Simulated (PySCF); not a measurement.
Species: CH₁₀OSi₃.
SMILES: `C[SiH2][SiH2]O[SiH3]`

Vertical excitations from PySCF (density fitting, frozen core in the response, grid level 2 and gas phase unless stated; continuum runs use non-equilibrium linear response for the excitations) on a GFN2-xTB geometry. Reference run:

```
                              settings    S1, eV (f)    S2, eV (f)    S3, eV (f)    S4, eV (f)    S5, eV (f)    S6, eV (f)  T1, eV (Tamm–Dancoff)  mean α (au)
PBE0/def2-SVPD, full TDDFT, 6 singlets  5.93 (0.020)  6.53 (0.003)  6.88 (0.027)  7.10 (0.004)  7.44 (0.036)  7.49 (0.018)                   5.30         97.4
```

Problem. What do these settings give: (1) BP86/pcSseg-0, TDA, 3 singlets; (2) PBE0/aug-cc-pVDZ, energy threshold 1e-07 Eh, level shift 0.3 Eh, TDA, 1 singlet?

Solution. 
| settings | S1, eV (f) | S2, eV (f) | S3, eV (f) | S4, eV (f) | S5, eV (f) | S6, eV (f) | T1, eV (Tamm–Dancoff) | mean α (au) |
| --- | --- | --- | --- | --- | --- | --- | --- | --- |
| BP86/pcSseg-0, TDA, 3 singlets | 5.46 (0.020) | 5.62 (0.005) | 6.64 (0.024) | – | – | – | 5.05 | 86.2 |
| PBE0/aug-cc-pVDZ, energy threshold 1e-07 Eh, level shift 0.3 Eh, TDA, 1 singlet | 5.82 (0.021) | – | – | – | – | – | 5.23 | 99.5 |

(1) S1 moves by -0.47 eV; functional, basis and response scheme change together, so the shift can't be laid on one. (2) S1 moves by -0.11 eV; basis and response scheme change together, so the shift can't be laid on one. States are counted by energy in each run and needn't keep their character from row to row.

Problem. Give the leading configurations of S1 (H = HOMO, L = LUMO) and the HOMO–LUMO gap of each run.

Solution. 
```csv
settings,S1 configurations (weight),S1 (eV),orbital gap (eV),S1 − gap (eV)
"PBE0/def2-SVPD, full TDDFT, 6 singlets",H→L 0.98,5.93,7.16,-1.23
"BP86/pcSseg-0, TDA, 3 singlets",H→L 0.97,5.46,5.24,+0.22
"PBE0/aug-cc-pVDZ, energy threshold 1e-07 Eh, level shift 0.3 Eh, TDA, 1 singlet",H→L 0.96,5.82,6.99,-1.17
```

The values belong to the conformer `[CH3:1][SiH2:2][SiH2:3][O:4][SiH3:5]`: C1–Si2–Si3–O4 169°, Si2–Si3–O4–Si5 -71°.

Time and hardware: 3 timed runs behind this (inputs of 15 atoms) needed 6.8 to 25 s of wall time each, on one thread of Intel Xeon Platinum 8488C. For example: TDDFT PBE0/def2-SVPD, 22 s. The hosts were shared, so the times are rough.
